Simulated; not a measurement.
Ionisation ladder of technetium, from Tc to Tc21+. Each ion is in the ground configuration listed by NIST, and IE = E(next ion) - E(this ion). Calculated with a radial shooting solver on a logarithmic mesh with Libxc functionals: non-relativistic Kohn-Sham, PBE, spin-polarised, spherical densities, point nucleus; open shells are filled with parallel spins first (spin-orbit coupling, left out, can overturn this in heavy ions); relativity is left out, which matters for an element this heavy.

species      configuration  E (hartree)  IE, Delta-SCF (eV)  -e(HOMO) (eV)     HOMO  <r> HOMO (bohr)  IE, NIST (eV)       kind  error (eV)
Tc            [Kr] 4d5 5s2  -4206.40712               6.626          4.089  5s down             3.62          7.119       exp.      -0.494
Tc+           [Kr] 4d5 5s1  -4206.16363              15.029         11.676    5s up             3.05         15.260  semi-emp.      -0.231
Tc2+              [Kr] 4d5  -4205.61133              30.399         24.126    4d up             1.59         29.550  semi-emp.      +0.849
Tc3+              [Kr] 4d4  -4204.49419              43.770         36.888    4d up             1.50             41     theory      +2.770
Tc4+              [Kr] 4d3  -4202.88566              58.221         50.831    4d up             1.42             57     theory      +1.221
Tc5+              [Kr] 4d2  -4200.74607              73.589         65.764    4d up             1.36             72     theory      +1.589
Tc6+              [Kr] 4d1  -4198.04171              89.743         81.545    4d up             1.31             88     theory      +1.743
Tc7+                  [Kr]  -4194.74372              151.07         141.45       4p             1.10            150     theory        +1.1
Tc8+     [Ar] 3d10 4s2 4p5  -4189.19193              170.49         160.74  4p down             1.08            169     theory        +1.5
Tc9+     [Ar] 3d10 4s2 4p4  -4182.92651              190.04         180.26  4p down             1.06            190     theory        +0.1
Tc10+    [Ar] 3d10 4s2 4p3  -4175.94276              216.23         205.72    4p up             1.03            214     theory        +2.2
Tc11+    [Ar] 3d10 4s2 4p2  -4167.99633              237.38         226.78    4p up             1.02            239     theory        -1.6
Tc12+    [Ar] 3d10 4s2 4p1  -4159.27295              258.53         247.97    4p up             1.00          262.1  semi-emp.        -3.6
Tc13+        [Ar] 3d10 4s2  -4149.77221              309.11         298.14       4s            0.951            311     theory        -1.9
Tc14+        [Ar] 3d10 4s1  -4138.41273              334.20         322.98    4s up            0.938          338.6  semi-emp.        -4.4
Tc15+            [Ar] 3d10  -4126.13122              608.35         581.79       3d            0.388            604     theory        +4.4
Tc16+             [Ar] 3d9  -4103.77468              662.43         635.15  3d down            0.381            655     theory        +7.4
Tc17+             [Ar] 3d8  -4079.43099              717.87         689.93  3d down            0.374            713     theory        +4.9
Tc18+             [Ar] 3d7  -4053.04973              774.59         746.03  3d down            0.368            773     theory        +1.6
Tc19+             [Ar] 3d6  -4024.58397              832.47         803.35  3d down            0.362            829     theory        +3.5
Tc20+             [Ar] 3d5  -3993.99124              909.29         878.51    3d up            0.354            904     theory        +5.3
Tc21+             [Ar] 3d4  -3960.57548              971.72         940.29    3d up            0.348            968     theory        +3.7

Reference values: NIST Atomic Spectra Database (exp. = measured, semi-emp. = semi-empirical, theory = theoretical value adopted there). The ionisation energy per charge of the ion left behind rises most, in proportion, at Tc15+ ([Ar] 3d10), from 22.280 to 38.022 eV. Against the entries that are not theoretical the mean signed error is -1.6 % and the largest -6.9 %. Relativity is left out here, which matters for elements this heavy. Open shells are spherical and high-spin; term and fine-structure splittings are not resolved.

Cost: 23 timed runs behind this took 0.09 to 0.15 s of wall time each (median 0.12 s), on one thread (processor not recorded).
